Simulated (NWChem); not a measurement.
```
                 SMILES     formula       geometry optimised at
-  --------------------  ----------  --------------------------
A            CN[SiH2]Cl    CH6ClNSi               PBE0/def2-SVP
B        Cl[Si](OC)(F)F  CH3ClF2OSi  B3LYP/6-31G* (spherical d)
C  [Sb]([Br])([OH])[OH]    SbH2O2Br         PBE-D3(BJ)/def2-SVP
D        [S]([Be][Cl])C    CH3BeClS               PBE0/def2-SVP
```

### Question
Rank by dipole moment, lowest first, as NWChem gives it at M06/def2-SVP; def2 core potentials past Kr. Flexible species stand in one conformer each, which need not be the lowest.

### Answer
C (1.27 D), D (1.73 D), A (2.18 D), B (2.64 D)
